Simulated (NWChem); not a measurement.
```
         SMILES          formula  geometry optimised at
-  ------------  ---------------  ---------------------
A   [OH][Ge][F]   GeHOF, singlet          PBE0/def2-SVP
B      [O]=[Ge]     GeO, singlet          PBE0/def2-SVP
C       I[Si]Cl   SiICl, singlet          PBE0/def2-SVP
D  [OH][Ge][Br]  GeHOBr, singlet          PBE0/def2-SVP
```

Rank by vertical ionisation energy (ΔSCF), lowest first, as NWChem gives it at PBE/def2-SVP; def2 core potentials past Kr. Flexible species stand in one conformer each, which need not be the lowest.

C (9.20 eV), D (9.47 eV), A (10.22 eV), B (10.99 eV)
